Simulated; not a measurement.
The numbers below are computed, except where a source is named.
The caesium ion Cs4+, 51 electrons, occupied as [Kr] 4d10 5s2 5p2 5d1 (not the ground configuration). Level of theory: Dirac Kohn-Sham, BLYP, spin-unpolarised, spherical densities, point nucleus; open shells are shared between the two j in proportion to 2j + 1 (a radial shooting solver on a logarithmic mesh with Libxc functionals).

Unscreened Slater integrals over Kohn-Sham orbitals (hartree). Large and small components are both included. Empty in this configuration: 4f5/2.

integral,value
"F0(5d5/2,5d5/2)",0.37395
"F2(5d5/2,5d5/2)",0.20127
"F4(5d5/2,5d5/2)",0.13641
"F0(5d5/2,5d3/2)",0.37562
"F2(5d5/2,5d3/2)",0.20212
"G2(5d5/2,5d3/2)",0.20206
"G4(5d5/2,5d3/2)",0.13694
"F0(5d5/2,5p3/2)",0.41570
"F2(5d5/2,5p3/2)",0.21101
"G1(5d5/2,5p3/2)",0.24892
"G3(5d5/2,5p3/2)",0.15666
"F0(5d5/2,5p1/2)",0.42013
"G3(5d5/2,5p1/2)",0.15045
"F0(5d5/2,4f5/2)",0.44743
"F2(5d5/2,4f5/2)",0.15773
"F4(5d5/2,4f5/2)",0.088714
"G1(5d5/2,4f5/2)",0.10498
"G3(5d5/2,4f5/2)",0.080298
"G5(5d5/2,4f5/2)",0.060309
"F0(5d3/2,5d3/2)",0.37731
"F2(5d3/2,5d3/2)",0.20303
"F0(5d3/2,5p3/2)",0.41824
"F2(5d3/2,5p3/2)",0.21336
"G1(5d3/2,5p3/2)",0.25388
"G3(5d3/2,5p3/2)",0.15966
"F0(5d3/2,5p1/2)",0.42278
"G1(5d3/2,5p1/2)",0.24404
"F0(5d3/2,4f5/2)",0.45067
"F2(5d3/2,4f5/2)",0.16002
"G1(5d3/2,4f5/2)",0.10812
"G3(5d3/2,4f5/2)",0.082240
"F0(5p3/2,5p3/2)",0.48314
"F2(5p3/2,5p3/2)",0.26323
"F0(5p3/2,5p1/2)",0.49121
"G2(5p3/2,5p1/2)",0.26625
"F0(5p3/2,4f5/2)",0.54311
"F2(5p3/2,4f5/2)",0.22629
"G2(5p3/2,4f5/2)",0.15110
"G4(5p3/2,4f5/2)",0.11195
"F0(5p1/2,5p1/2)",0.49987
"F0(5p1/2,4f5/2)",0.55659
"G2(5p1/2,4f5/2)",0.16209
"F0(4f5/2,4f5/2)",0.69358
"F2(4f5/2,4f5/2)",0.31751
"F4(4f5/2,4f5/2)",0.19670

Cost: the run behind this took 0.18 s (wall time) on one thread (processor not recorded).
